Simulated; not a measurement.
Consider the substitution at a C–C bond: `BC(O)CO` + `BO` → `BOC(B)O` + CH₃OH.

Gas-phase electronic energies from the program, PBE0-D4/def2-TZVP geometries. CCSD(T)/CBS adds triple-zeta CCSD(T) − MP2 to the extrapolated MP2 energy (def2 sets, frozen cores). This one scheme is used for every species. DFT in def2-TZVPP. B3LYP here is the variant with VWN-RPA as its local correlation; programs differ in this. One conformer a species, not always the lowest. Close contacts that the SMILES don't draw, and that count in the energies: O···B 1.68 Å in `BC(O)CO`; B···O 1.72 Å in `BOC(B)O`.

| level | ΔE (kJ/mol) |
| --- | --- |
| LDA (SPW92) | 70.0 |
| B3LYP-D4 | 58.7 |
| BHLYP-D4 | 59.7 |
| ωB97M-V | 68.3 |
| PBE-QIDH | 71.1 |
| B3LYP | 58.8 |
| r2SCAN0 | 67.0 |
| RPA@PBE/def2-TZVPP | 68.5 |

Task: What does CCSD(T)/CBS give? (Best estimate.)

Result: The calculation gave: +70.3 kJ/mol. The listed levels differ from it by -0.3, -11.6, -10.6, -2.0, 0.8, -11.5, -3.3, -1.8 kJ/mol.

Largest T1 diagnostic among the species: 0.014.

Leaving LDA and LC-ωPBE aside and taking each functional with its dispersion term where it has one, the values, not all of them listed here, spread over 15.7 kJ/mol, from BLYP-D4 to PBE-QIDH. LDA lies +5.1 kJ/mol from PBE without D4. From BLYP to BHLYP (50 % exact exchange), in def2-TZVPP and without D4, ΔE moves by +4.6 kJ/mol. In def2-TZVPP, CCSD(T) changes the Hartree–Fock value by +16.5 kJ/mol (the triples alone add +0.8 kJ/mol) and MP2 changes it by +20.8 kJ/mol.

CCSD(T)/CBS has its own doubt, a few kJ/mol and more with outer-core shells, so smaller differences from it don't rank the levels.

Wall-clock times of runs on species here (5 to 12 atoms): BLYP-D4/def2-TZVPP single point (4 runs), 0.65 to 1.7 s each on 2 to 4 threads; LC-wPBE/def2-TZVPP single point (2 runs), 2 to 2.5 s each on 4 threads; wB97M-V/def2-TZVPP single point (4 runs), 2.7 to 8.5 s each on 2 to 4 threads; PBE0-D4/def2-TZVP vibrational analysis (4 runs), 13 s to 1.9 min each on 2 to 4 threads. They ran on Arm Neoverse V1 or Arm Neoverse V2 (where recorded). Some hosts were shared with other jobs. The program was a development build.
